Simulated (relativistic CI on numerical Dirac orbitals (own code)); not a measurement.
# Charge states of francium

These numbers are calculated, not measured: Dirac-Coulomb-Breit CI, orbitals from a KLI potential per configuration, a model potential for QED, valence Slater integrals scaled by 0.9 (own radial code, finite nucleus).

Each species is treated in one configuration, given outside its closed core. Radial values are for the open shell of highest l, unscaled and averaged over j; ζ includes the Breit term. Labels give the leading LS character, summed over repeated terms.

| Ion | Configuration | Its lowest level | LS weight (%) | ⟨r⟩ (bohr) | ⟨r²⟩ (bohr²) | g_J | g√(J(J+1)) | ζ (cm⁻¹) |
| --- | --- | --- | --- | --- | --- | --- | --- | --- |
| Fr⁴⁸⁺ | 4d³ | J = 3/2 (mixed) | 42 | 0.332 | 0.1261 | 0.739 | 1.43 | 142300 |
| Fr⁴⁹⁺ | 4d² | ³F2 | 72 | 0.33 | 0.1246 | 0.770 | 1.89 | 144400 |
| Fr⁵⁰⁺ | 4d | ²D3/2 | 100 | 0.328 | 0.1231 | 0.792 | 1.53 | 146400 |
| Fr⁵¹⁺ | 3d¹⁰4s²4p⁶ | ¹S0 | 100 |  |  |  | 0.00 |  |
| Fr⁵²⁺ | 3d¹⁰4s²4p⁵ | ²P°3/2 | 100 | 0.3265 | 0.121 | 1.326 | 2.57 | 1.205e+06 |
| Fr⁵³⁺ | 3d¹⁰4s²4p⁴ | ³P2 | 68 | 0.325 | 0.1199 | 1.334 | 3.27 | 1.219e+06 |
| Fr⁵⁴⁺ | 3d¹⁰4s²4p³ | J = 3/2 (mixed) | 48 | 0.3235 | 0.1188 | 1.343 | 2.60 | 1.232e+06 |
| Fr⁵⁵⁺ | 3d¹⁰4s²4p² | ³P0 | 69 | 0.322 | 0.1178 |  | 0.00 | 1.245e+06 |
| Fr⁵⁶⁺ | 3d¹⁰4s²4p | ²P°1/2 | 100 | 0.3206 | 0.1167 | 0.655 | 0.57 | 1.259e+06 |
| Fr⁵⁷⁺ | 3d¹⁰4s² | ¹S0 | 100 |  |  |  | 0.00 |  |
| Fr⁵⁸⁺ | 3d¹⁰4s | ²S1/2 | 100 | 0.3084 | 0.1073 | 1.991 | 1.72 |  |
| Fr⁵⁹⁺ | 3d¹⁰ | ¹S0 | 100 |  |  |  | 0.00 |  |
| Fr⁶⁰⁺ | 3d⁹ | ²D5/2 | 100 | 0.1424 | 0.02354 | 1.184 | 3.50 | 468200 |
| Fr⁶¹⁺ | 3d⁸ | ³F4 | 84 | 0.1415 | 0.02322 | 1.194 | 5.34 | 475500 |
| Fr⁶²⁺ | 3d⁷ | ⁴F9/2 | 54 | 0.1406 | 0.02291 | 1.200 | 5.97 | 483000 |
| Fr⁶³⁺ | 3d⁶ | J = 4 (mixed) | 42 | 0.1397 | 0.02261 | 1.208 | 5.40 | 490500 |
| Fr⁶⁴⁺ | 3d⁵ | J = 5/2 (mixed) | 28 | 0.1388 | 0.02232 | 1.223 | 3.62 | 498200 |
| Fr⁶⁵⁺ | 3d⁴ | ³P0 | 62 | 0.138 | 0.02203 |  | 0.00 | 506000 |
| Fr⁶⁶⁺ | 3d³ | J = 3/2 (mixed) | 43 | 0.1371 | 0.02175 | 0.746 | 1.44 | 513800 |
| Fr⁶⁷⁺ | 3d² | ? | ? | ? | ? | ? | ? | ? |
| Fr⁶⁸⁺ | 3d | ²D3/2 | 100 | 0.1355 | 0.0212 | 0.781 | 1.51 | 529900 |
| Fr⁶⁹⁺ | 3s²3p⁶ | ¹S0 | 100 |  |  |  | 0.00 |  |
| Fr⁷⁰⁺ | 3s²3p⁵ | ²P°3/2 | 100 | 0.1496 | 0.02603 | 1.314 | 2.55 | 4.144e+06 |
| Fr⁷¹⁺ | 3s²3p⁴ | ³P2 | 68 | 0.1489 | 0.02582 | 1.319 | 3.23 | 4.184e+06 |

Question: Fill in the row of Fr⁶⁷⁺.

Answer: Its lowest level ³F2; LS weight (%) 71; ⟨r⟩ (bohr) 0.1363; ⟨r²⟩ (bohr²) 0.02147; g_J 0.766; g√(J(J+1)) 1.88; ζ (cm⁻¹) 521800.

Timing: 24 timed runs behind this took 0.04 to 0.08 s of wall time each (median 0.06 s), on one thread (processor not recorded).
